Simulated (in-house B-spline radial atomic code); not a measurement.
Ionisation energies with and without relativity, with size and susceptibility from the Dirac run. Dirac energy differences include first-order Breit, QED and recoil terms. NIST's values go from ground level to ground level; the uncertainty of those that are theory runs from under 0.1 % in few-electron ions to several per cent in heavy many-electron ones. Computed with an all-electron radial atomic-structure program (B-spline basis): non-relativistic Hartree-Fock and Dirac-Hartree-Fock, averages of the configuration (point nuclei without relativity, finite nuclei with it).

```
 ion           configuration  configuration after  ionisation non-relativistic (eV)  ionisation Dirac Breit and QED (eV)  tabulated value (eV)    tabulated kind  radius at density 0.001 (bohr)  diamagnetic susceptibility (10⁻⁶ cm³/mol)
 P2+            [Ne] 3s2 3p1             [Ne] 3s2                             29.43                                29.42              30.20264          measured                           3.478                                    -11.138
Ge2+           [Ar] 3d10 4s2        [Ar] 3d10 4s1                                 ?                                    ?                     ?          measured                               ?                                          ?
As2+       [Ar] 3d10 4s2 4p1        [Ar] 3d10 4s2                                 ?                                    ?                     ?          measured                               ?                                          ?
Ru2+                [Kr] 4d6             [Kr] 4d5                             29.34                                28.90                 28.47    semi-empirical                           3.448                                    -24.399
Ir2+           [Xe] 4f14 5d7        [Xe] 4f14 5d6                             29.93                                28.83                    28  tabulated theory                           3.577                                    -33.373
Bi2+  [Xe] 4f14 5d10 6s2 6p1   [Xe] 4f14 5d10 6s2                             22.59                                23.09              25.57075          measured                           3.966                                    -39.587
Es2+               [Rn] 5f11            [Rn] 5f10                             31.01                                22.60                  22.7    semi-empirical                           3.516                                    -41.835
Bh2+       [Rn] 5f14 6d4 7s1        [Rn] 5f14 6d4                             19.69                                25.18                  26.7    semi-empirical                           4.065                                    -48.804
```

**Question.** Fill in the row of Ge2+.

**Answer.** ionisation non-relativistic (eV): 31.73; ionisation Dirac Breit and QED (eV): 32.19; tabulated value (eV): 34.0576; radius at density 0.001 (bohr): 3.468; diamagnetic susceptibility (10⁻⁶ cm³/mol): -15.697.

**Question.** Fill in the row of As2+.

**Answer.** ionisation non-relativistic (eV): 27.33; ionisation Dirac Breit and QED (eV): 27.36; tabulated value (eV): 28.349; radius at density 0.001 (bohr): 3.601; diamagnetic susceptibility (10⁻⁶ cm³/mol): -17.819.

Timing: 32 timed runs behind this took 0.03 to 2.2 s of wall time each (median 0.51 s), on one thread (processor not recorded).
